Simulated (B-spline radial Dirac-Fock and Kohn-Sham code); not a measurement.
X-ray scattering factor of V⁺

System: V⁺, 1s2 2s2 2p6 3s2 3p6 3d4, inside a Watson sphere of charge -1 and radius 2.2 Å (a model of the Madelung potential; inside it an electron's potential energy is raised by 6.5 eV).

Input of the calculation (task.json; shells as n, l, electrons):

```json
{"items": [{
  "Z": 23,
  "q": 1,
  "cfg": [[1, 0, 2], [2, 0, 2], [2, 1, 6], [3, 0, 2], [3, 1, 6], [3, 2, 4]],
  "A": 51,
  "rrms": 3.6002,
  "watson": [-1, 2.2],
  "do": ["scatter"],
  "s": [0.0, 0.05, 0.06, 0.07, 0.09, 0.11, 0.13, 0.15, 0.18, 0.22, 0.27, 0.32, 0.39, 0.47, 0.56, 0.68, 0.81, 0.98, 1.18, 1.42, 1.71, 2.06, 2.49],
  "pz": [0, 0.1, 0.2, 0.3, 0.4, 0.5, 0.6, 0.8, 1.0, 1.2, 1.4, 1.6, 1.8, 2.0, 2.5, 3.0, 4.0, 5.0, 7.0, 10.0, 15.0, 20.0, 30.0, 40.0, 60.0, 100.0],
  "hv_scatter": [1000, 10000, 20000, 50000, 100000, 200000, 500000, 1000000]
}]}
```

Run with: `python xray_run.py task.json out`

Model: Dirac-Fock orbitals of the configuration average with a finite nucleus. Program: a radial finite-basis atomic code. f₀ is the Fourier transform of the spherical electron density, S the Waller-Hartree incoherent function, and s = sin θ/λ.

```tsv
s (Å⁻¹)	f₀	S
0	22.000	0.000
0.05	21.597	0.509
0.06	21.426	0.716
0.07	21.230	0.949
0.09	20.769	1.473
0.11	20.233	2.047
0.13	19.639	2.646
0.15	19.004	3.248
0.18	18.007	4.134
0.22	16.656	5.256
0.27	15.021	6.552
0.32	13.519	7.736
0.39	11.715	9.216
0.47	10.100	10.667
0.56	8.788	12.007
0.68	7.642	13.376
0.81	6.841	14.476
0.98	6.058	15.588
1.18	5.217	16.659
1.42	4.247	17.713
1.71	3.243	18.680
2.06	2.380	19.476
2.49	1.765	20.092
```

f₀ starts at the number of electrons, 22, and has fallen to half at s ≈ 0.43 Å⁻¹. The sum of ⟨r²⟩ over the electrons is 22.54 bohr².
